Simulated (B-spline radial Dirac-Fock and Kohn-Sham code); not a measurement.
## Ts: scattering cross sections and density moments

System: the Ts atom in the configuration [Rn] 5f14 6d10 7s1 7p6 (an excited configuration).

The computed values come from a radial atomic solver: Dirac-Fock densities.

```
Sum of ⟨r⟩                          : 67.63 bohr
Sum of ⟨r²⟩                         : 101.7 bohr²
Sum of ⟨1/r⟩                        : 1301.3 per bohr
Langevin diamagnetic susceptibility : -80.6 × 10⁻⁶ cm³/mol
Lamb shielding (α²/3)Σ⟨1/r⟩         : 23100 ppm
```

Coherent scattering is the Thomson cross section weighted by f₀², without anomalous dispersion; incoherent scattering is Klein-Nishina weighted by S. The Lamb formula is the non-relativistic shielding expression. Electron correlation is left out.

```
hν (keV)  coherent (b)  incoherent (b)  incoherent per electron (b)
       1          8764           1.668                       0.0143
       2          8027           4.355                       0.0372
      10          3693           20.09                        0.172
      20          1876           30.81                        0.263
      50         563.6           42.97                        0.367
     100         193.2           46.05                        0.394
     200         60.70           42.58                        0.364
    1000         3.320           24.27                        0.207
```

Incoherent scattering overtakes coherent scattering between 200 and 1000 keV.
